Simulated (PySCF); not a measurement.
Here is a job for PySCF.
```python
from pyscf import gto, scf, dft

mol = gto.M(
    atom='''
I     2.252067   -0.944210   -0.111617
Ge   -0.011190    0.009781    0.775072
I    -1.938996   -1.479441   -0.165371
I    -0.483390    3.862525   -0.770611
''',
    basis='sto-3g',
    charge=0,
    spin=1,
    verbose=4,
)

mf = dft.UKS(mol)
mf.xc = 'b3lyp'
mf.kernel()
```

**Question.** Predict the <S^2> from B3LYP/STO-3G (PySCF).

**Answer.** 0.751

**Question.** Predict the HOMO energy from B3LYP/STO-3G.

**Answer.** -4.23 eV

**Question.** What is the computed number of basis functions (B3LYP/STO-3G)?

**Answer.** 99

**Question.** Give the Mulliken (on the basis functions themselves) charges in atom order at the level B3LYP/STO-3G.

**Answer.** I1 -0.14, Ge2 0.33, I3 -0.14, I4 -0.04

**Question.** Estimate the dipole moment that B3LYP/STO-3G returns for this input.

**Answer.** 1.21 D

**Question.** What is the computed total energy (B3LYP/STO-3G)?

**Answer.** -22611.556151 Ha

These values belong to the state on which the SCF converged, which isn't shown to be the lowest.

**Question.** Roughly what does it cost on one core?

**Answer.** very roughly 21 core-seconds.
